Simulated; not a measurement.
Complexes of Ni with 8 d electrons: r2SCAN-D4/def2-TZVP single points on relaxed structures, gas phase. Core potentials for I, no spin–orbit coupling. HOMO and LUMO are taken over both spins. Binding counts from free atoms in the multiplicity of their measured ground term, without zero-point energy. Singlets are spin-restricted. The spins of the ions were chosen, not always searched. Names give formal oxidation states. A dash marks a value that wasn't run or was left out as unsound. The structures are stationary points that may keep the symmetry of their start. Remarks come from the PBE and PBE0 runs and from stability tests at other levels; not every state was tested. HOMO above LUMO (over both spins in singlets and doublets, within one spin in higher multiplets; at PBE or PBE0), or a gap under 0.15 eV within one spin, warns that the state may not be the lowest or that an electron is smeared out.

```json
{"species": "cis-NiH2(NH3)2 (NiN2H8)", "atoms": "11", "state": "singlet", "geometry": "PBE0-D4/def2-SVP", "HOMO (eV)": "-2.98", "LUMO (eV)": "-0.13", "gap (eV)": "2.85", "vertical IE (eV)": "6.30", "binding per atom (eV)": "3.02", "lowest of the spins relaxed": "singlet, of singlet/triplet", "point group (within 0.1 Å)": "C2v", "remarks": "–"}
{"species": "trans-NiMe2(CO)2 (C4H6NiO2)", "atoms": "13", "state": "singlet", "geometry": "PBE0-D4/def2-SVP", "HOMO (eV)": "-5.95", "LUMO (eV)": "-3.05", "gap (eV)": "2.90", "vertical IE (eV)": "8.83", "binding per atom (eV)": "4.37", "lowest of the spins relaxed": "singlet, of singlet/triplet", "point group (within 0.1 Å)": "–", "remarks": "gap within one spin near zero at PBE or PBE0 (+1 doublet)"}
{"species": "cis-Ni(SCN)2(PH3)2 (C2H6N2NiP2S2)", "atoms": "15", "state": "singlet", "geometry": "PBE-D4/def2-SVP", "HOMO (eV)": "-6.00", "LUMO (eV)": "-4.13", "gap (eV)": "1.87", "vertical IE (eV)": "8.26", "binding per atom (eV)": "3.60", "lowest of the spins relaxed": "–", "point group (within 0.1 Å)": "C2", "remarks": "gap within one spin near zero at PBE or PBE0 (+1 doublet)"}
{"species": "trans-NiH2(AsH3)2 (NiAs2H8)", "atoms": "11", "state": "singlet", "geometry": "PBE0-D4/def2-SVP", "HOMO (eV)": "-4.48", "LUMO (eV)": "-1.64", "gap (eV)": "2.84", "vertical IE (eV)": "7.52", "binding per atom (eV)": "2.44", "lowest of the spins relaxed": "singlet, of singlet/triplet", "point group (within 0.1 Å)": "–", "remarks": "gap within one spin near zero at PBE or PBE0 (+1 doublet)"}
{"species": "trans-NiH(PF3)2F (NiP2HF7)", "atoms": "11", "state": "singlet", "geometry": "PBE-D4/def2-SVP", "HOMO (eV)": "-6.65", "LUMO (eV)": "-3.39", "gap (eV)": "3.26", "vertical IE (eV)": "9.81", "binding per atom (eV)": "3.76", "lowest of the spins relaxed": "singlet, of singlet/triplet", "point group (within 0.1 Å)": "C2v", "remarks": "–"}
{"species": "NiI2(H2O)2 (NiI2O2H4)", "atoms": "9", "state": "triplet", "geometry": "PBE-D4/def2-SVP", "HOMO (eV)": "-6.25", "LUMO (eV)": "-4.76", "gap (eV)": "1.49", "vertical IE (eV)": "–", "binding per atom (eV)": "3.07", "lowest of the spins relaxed": "–", "point group (within 0.1 Å)": "C2v", "remarks": "restricted SCF unstable (singlet)"}
{"species": "Ni(methallyl)Me(PH3) (C5H13NiP)", "atoms": "20", "state": "singlet", "geometry": "PBE0-D4/def2-SVP", "HOMO (eV)": "-4.48", "LUMO (eV)": "-1.18", "gap (eV)": "3.30", "vertical IE (eV)": "7.26", "binding per atom (eV)": "3.84", "lowest of the spins relaxed": "singlet, of singlet/triplet", "point group (within 0.1 Å)": "–", "remarks": "–"}
{"species": "[Ni(NCS)(NH3)5]+ (CH15N6NiS⁺)", "atoms": "24", "state": "triplet; oxidised ion quartet", "geometry": "PBE-D4/def2-SVP", "HOMO (eV)": "-8.30", "LUMO (eV)": "-5.84", "gap (eV)": "2.47", "vertical IE (eV)": "11.03", "binding per atom (eV)": "–", "lowest of the spins relaxed": "–", "point group (within 0.1 Å)": "–", "remarks": "lower spin may lie lower (+2 quartet), restricted SCF unstable in HF (singlet)"}
{"species": "trans-NiCl2(NCMe)2 (C4H6Cl2N2Ni)", "atoms": "15", "state": "singlet", "geometry": "B3LYP-D4/def2-SVP", "HOMO (eV)": "-4.95", "LUMO (eV)": "-3.30", "gap (eV)": "1.65", "vertical IE (eV)": "7.62", "binding per atom (eV)": "4.19", "lowest of the spins relaxed": "singlet, of singlet/triplet", "point group (within 0.1 Å)": "–", "remarks": "restricted SCF unstable"}
```

The gap (eV) runs from 1.49 (NiI2(H2O)2) to 3.30 (Ni(methallyl)Me(PH3)). The vertical IE (eV) runs from 6.30 (cis-NiH2(NH3)2) to 11.03 ([Ni(NCS)(NH3)5]+).

Wall time of the runs, where recorded: PBE0-D4/def2-TZVP single point (9 runs, 9 to 24 atoms), 2.6 to 72 s each; B3LYP-D4/def2-SVP relaxation (15 atoms), 16 s; r2SCAN-D4/def2-TZVP single point (23 runs, 9 to 24 atoms), 2.6 s to 1.7 min each; PBE0-D4/def2-SVP relaxation (4 runs, 11 to 20 atoms), 19 to 78 s each; PBE-D4/def2-SVP relaxation (4 runs, 9 to 24 atoms), 21 s to 2.4 min each. They ran on 4 threads of various Arm Neoverse and Intel Xeon processors. Launch command of the longest: `dft run in.yaml --threads 4 --pin off --events-out ev --progress --plain --max-ram 9574MiB`. The times give a sense of scale, and aren't a controlled comparison. The hosts were shared, and the program was a development build.
